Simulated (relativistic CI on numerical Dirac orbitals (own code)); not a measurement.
# Line list: Forbidden lines, Ds48+

Method of calculation: Dirac-Coulomb-Breit CI, KLI orbitals optimised for each configuration, a model potential for QED, unscaled Slater integrals (own radial code, finite nucleus).

Configurations in the expansion (outside the closed core [Kr] 4d10): 4f14.5s2, 4f14.5s.5p, 4f14.5s.5d, 4f14.5s.5f, 4f14.5s.5g, 4f14.5p.5d, 4f13.5s2.5p, 4f14.5p2, 4f13.5p3, 4f14.5d2, 4f13.5p.5d2, 4f14.5f2, 4f13.5p.5f2, 4f14.5p.5f, 4f13.5p2.5f. Double excitations out of closed p, d and f shells are left out; levels of such configurations are missing from the list, as are those of other unlisted configurations, and high levels can miss mixing partners.

```csv
λ vac (nm),Lower,Upper,Type,A (s⁻¹),gf,Branching (%)
1.6474,4f14.5p2 3P_0 [4],4f13.5p3 3F_2 [57],E2,2.13e+08,4.32e-05,n/a
1.6596,4f14.5s2 1S_0 [1],4f13.5s2.5p 3F_2 [29],E2,1.81e+08,3.75e-05,38.3
1.7228,4f14.5p2 3P_1 [7],4f13.5p3 3F_3 [78],E2,7.00e+08,2.18e-04,n/a
1.7295,4f14.5p2 1D_2 [8],4f13.5p3 3F_4 [77],E2,1.05e+08,4.22e-05,n/a
1.7301,4f14.5p2 3P_0 [4],4f13.5p3 3D_2 [48],E2,7.80e+08,1.75e-04,n/a
1.7422,4f14.5s2 1S_0 [1],4f13.5s2.5p 1D_2 [23],E2,7.50e+08,1.71e-04,54.0
2.4047,4f14.5p2 3P_1 [7],4f13.5p3 3F_3 [58],E2,4.37e+07,2.65e-05,n/a
2.4119,4f14.5p2 3P_1 [7],4f13.5p3 3F_2 [57],E2,7.17e+07,3.13e-05,n/a
2.4120,4f14.5p2 1D_2 [8],4f13.5p3 3F_3 [58],E2,5.70e+07,3.48e-05,n/a
2.4260,4f14.5p2 1D_2 [8],4f13.5p3 3G_4 [56],E2,1.06e+08,8.45e-05,n/a
2.4309,4f14.5p2 3P_1 [7],4f13.5p3 3D_1 [55],E2,8.50e+07,2.26e-05,n/a
4.9504,4f13.5s2.5p 3D_3 [9],4f13.5s2.5p 3F_4 [26],E2,1.71e+07,5.66e-05,17.3
4.9504,4f13.5s2.5p 3D_3 [9],4f13.5s2.5p 3F_4 [26],M1,2.53e+07,8.38e-05,25.6
4.9546,4f13.5s2.5p 3G_3 [11],4f13.5s2.5p 3F_3 [30],M1,3.38e+07,8.71e-05,31.9
4.9633,4f13.5s2.5p 3G_4 [10],4f13.5s2.5p 3F_4 [26],E2,2.10e+07,6.99e-05,21.3
4.9633,4f13.5s2.5p 3G_4 [10],4f13.5s2.5p 3F_4 [26],M1,3.53e+07,1.17e-04,35.7
4.9876,4f13.5s2.5p 3D_3 [9],4f13.5s2.5p 1F_3 [25],M1,4.52e+07,1.18e-04,21.0
4.9918,4f13.5s2.5p 3F_2 [12],4f13.5s2.5p 3F_3 [30],M1,2.64e+07,6.91e-05,24.9
5.0007,4f13.5s2.5p 3G_4 [10],4f13.5s2.5p 1F_3 [25],E2,2.81e+07,7.37e-05,13.1
5.0160,4f13.5s2.5p 3G_3 [11],4f13.5s2.5p 3G_4 [28],M1,6.01e+07,2.04e-04,62.6
5.0211,4f13.5s2.5p 3D_3 [9],4f13.5s2.5p 1D_2 [23],M1,5.97e+07,1.13e-04,4.3
5.0228,4f13.5s2.5p 3F_2 [12],4f13.5s2.5p 3F_2 [29],M1,4.60e+07,8.71e-05,9.7
5.0343,4f13.5s2.5p 3G_4 [10],4f13.5s2.5p 1D_2 [23],E2,3.25e+07,6.17e-05,2.3
5.0373,4f13.5s2.5p 3D_3 [9],4f13.5s2.5p 3G_5 [22],E2,2.53e+07,1.06e-04,26.7
5.0507,4f13.5s2.5p 3G_4 [10],4f13.5s2.5p 3G_5 [22],M1,5.95e+07,2.50e-04,62.5
5.0540,4f13.5s2.5p 3F_2 [12],4f13.5s2.5p 3G_4 [28],E2,2.35e+07,8.10e-05,24.5
5.1080,4f13.5s2.5p 3F_2 [12],4f13.5s2.5p 3D_1 [27],M1,5.86e+07,6.87e-05,9.7
5.1458,4f13.5p3 3G_5 [47],4f13.5p3 5F_5 [76],M1,7.83e+07,3.42e-04,n/a
5.2028,4f14.5s.5p 3P°_1 [3],4f14.5s.5p 3P°_2 [5],E2,2.09e+07,4.24e-05,22.4
5.2028,4f14.5s.5p 3P°_1 [3],4f14.5s.5p 3P°_2 [5],M1,5.71e+07,1.16e-04,61.1
```

Terms are leading LS components. Brackets give the number of a level in order of energy, since labels repeat. The list gives strong lines, with weight on those to low levels, among the lowest 200 of 1752 levels, so that lines to higher ones, which can be the strongest, are missing. Levels whose partners in the same complex of configurations lie outside the list can be far off, and so can their lines. Rates are taken at the computed energies, electric ones in the length gauge.

At this charge energies of transitions that change n are usually good to better than 1 %, and those within a shell (Δn = 0) to a few per cent.

Question: From the table, what is the radiative lifetime of 4f13.5s2.5p 3F_4?

Answer: The listed rates from this level add up to about 9.88e+07 s⁻¹, 100 % of its decay; with all channels τ = 1.01e-08 s.

LS names give the leading component of a level, which can be under half, so a name can repeat, a term be missing and a line seem to break the LS rules.

Run time: the calculation behind this needed 1.6 s of wall time on one thread of Intel Xeon 6975P-C (Granite Rapids). The host was shared with other jobs.
